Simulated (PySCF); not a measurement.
**Splitting trees**

Bonds (- single, = double, # triple, : aromatic): B1-N2 1.387 Å, N2-C3 1.453 Å, C3-C4 1.524 Å, C3-C5 1.524 Å. B1 carries H6, H7; N2 carries H8; C3 carries H9; C4 carries H10, H11, H12; C5 carries H13, H14, H15.

- couplings computed with B3LYP/pcJ-1 (spin–dipole term only in couplings to heteroatoms)
- GIAO PBE0/pcSseg-1 shieldings
- coordinates at the PBE0-D3(BJ)/def2-SVP level
- run in PySCF 2.14.0 with density-fitted response routines
- averaged over atoms made equivalent by symmetry, fast rotation or ring inversion, one conformer, no relativistic terms, gas phase

Chemical shifts δ = σref − σ; TMS for $^{1}$H (σ = 31.27 ppm), all at this level.

Spectrometer: 800 MHz for $^{1}$H. First-order analysis; couplings under 1 Hz (under 4 Hz in carbon signals) are ignored, and nearly equal couplings are merged; the smaller ones broaden or split the lines further.

**Question.** What pattern does H9 show ($^{1}$H)?

**Answer.** A septet at δ 3.23: 7.2 Hz to H10/H11/H12/H13/H14/H15 (6 × $^{1}$H, 3 bonds away). Lines in Hz from the centre (relative intensity): +21.6 (1), +14.4 (6), +7.2 (15), +0.0 (20), -7.2 (15), -14.4 (6), -21.6 (1). The outer lines are 43.2 Hz apart, the sum of the couplings kept, or 0.054 ppm at this field.

**Question.** What pattern does H10/H11/H12/H13/H14/H15 show ($^{1}$H)?

**Answer.** A doublet at δ 1.15: 7.2 Hz to H9 (1 × $^{1}$H, 3 bonds away). Lines in Hz from the centre (relative intensity): +3.6 (1), -3.6 (1). The outer lines are 7.2 Hz apart, the sum of the couplings kept, or 0.009 ppm at this field.

Exchangeable OH/NH protons stand at their gas-phase positions; hydrogen bonding in a real sample shifts them, mostly to higher δ. Hydrogens on boron are broadened and split by $^{11}$B (spin 3/2, 80 %) and 10B (spin 3). Unscaled 3J(H,H) at this level run about 10 % above measured values.

Wall times with 15 atoms in the input: PBE0/pcSseg-1 NMR shielding, 16 s; B3LYP/pcJ-1 indirect spin-spin coupling, 42 s. They ran on one thread of Arm Neoverse V2. This isn't a like-for-like benchmark. The hosts were shared with other jobs, which can slow a run.
